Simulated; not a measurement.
The radon ion Rn+, configuration [Hg] 6p5.

Method: scalar-relativistic Kohn-Sham, r2SCAN, spin-polarised, spherical densities, finite nucleus; open shells are filled with parallel spins first (spin-orbit coupling, left out, can overturn this in heavy ions); meta-GGA in the generalised Kohn-Sham scheme; Fermi nuclear charge, rms radius 5.6915 fm; computed with a radial shooting solver on a logarithmic mesh with Libxc functionals.

Energy parts (hartree):
part                       energy
total                 -23549.7743
kinetic                26986.9905
electron-nucleus      -59039.2460
Hartree                 8922.2705
exchange-correlation    -419.7893

Orbitals (lengths in bohr, moments of r in powers of bohr; r(max) is where P^2 peaks; r(90%) holds 90 % of the orbital's charge):
| orbital | occ. | eigenvalue (hartree) | r(90%) | r(max) | <r^2> |
|---|---|---|---|---|---|
| 1s up | 1 | -3626.368 | 0.0277 | 0.009126 | 0.0003154 |
| 1s down | 1 | -3626.366 | 0.0277 | 0.009126 | 0.0003154 |
| 2s up | 1 | -661.8643 | 0.0985 | 0.05340 | 0.004752 |
| 2s down | 1 | -661.8641 | 0.0985 | 0.05340 | 0.004752 |
| 2p up | 3 | -561.3616 | 0.0948 | 0.04490 | 0.004120 |
| 2p down | 3 | -561.3609 | 0.0948 | 0.04490 | 0.004120 |
| 3s up | 1 | -163.0695 | 0.239 | 0.1506 | 0.03043 |
| 3s down | 1 | -163.0691 | 0.239 | 0.1506 | 0.03043 |
| 3p up | 3 | -134.5367 | 0.248 | 0.1518 | 0.03194 |
| 3p down | 3 | -134.5361 | 0.248 | 0.1518 | 0.03194 |
| 3d up | 5 | -107.0952 | 0.233 | 0.1240 | 0.02653 |
| 3d down | 5 | -107.0945 | 0.233 | 0.1240 | 0.02653 |
| 4s up | 1 | -39.42794 | 0.510 | 0.3374 | 0.1434 |
| 4s down | 1 | -39.42676 | 0.510 | 0.3374 | 0.1434 |
| 4p up | 3 | -30.04849 | 0.551 | 0.3574 | 0.1650 |
| 4p down | 3 | -30.04730 | 0.551 | 0.3574 | 0.1650 |
| 4d up | 5 | -19.67776 | 0.591 | 0.3621 | 0.1830 |
| 4d down | 5 | -19.67640 | 0.591 | 0.3621 | 0.1830 |
| 4f up | 7 | -8.39530 | 0.639 | 0.3216 | 0.1964 |
| 4f down | 7 | -8.39376 | 0.639 | 0.3216 | 0.1964 |
| 5s up | 1 | -7.88510 | 1.09 | 0.7208 | 0.6648 |
| 5s down | 1 | -7.88162 | 1.09 | 0.7209 | 0.6652 |
| 5p up | 3 | -5.15074 | 1.25 | 0.8006 | 0.8539 |
| 5p down | 3 | -5.14851 | 1.25 | 0.8008 | 0.8537 |
| 5d up | 5 | -2.08805 | 1.59 | 0.9336 | 1.328 |
| 5d down | 5 | -2.08374 | 1.59 | 0.9335 | 1.320 |
| 6s up | 1 | -1.16945 | 2.67 | 1.650 | 3.857 |
| 6s down | 1 | -1.13978 | 2.67 | 1.644 | 3.838 |
| 6p up | 3 | -0.61287 | 3.40 | 2.023 | 6.147 |
| 6p down | 2 | -0.58079 | 3.43 | 2.021 | 6.225 |

The highest occupied level is 6p down at -15.804 eV. For comparison, the ionisation energy in NIST's Atomic Spectra Database is 19.0 eV (theoretical). In exact Kohn-Sham theory the highest level is minus the ionisation energy, but local and semilocal functionals leave it too shallow, through self-interaction and a potential that decays too fast; potentials with the right tail come closer. Summed over all electrons, <r^2> = 64.68 bohr^2, which gives a Langevin (diamagnetic) susceptibility term of -51.2 x 10^-6 cm^3/mol. The electron density at the nucleus is 4.092e+06 e/bohr^3 (large components only). The density falls to 0.001 e/bohr^3 at r = 4.25 bohr. Spin moment in Bohr magnetons: 1. The spin density at the nucleus is -7.10 e/bohr^3 (1s -0.86, 2s 0.41, 3s 0.57, 4s 0.55, 5s 2.36, 6s -10.13).

The run behind this took 0.34 s (wall time) on one thread (processor not recorded).
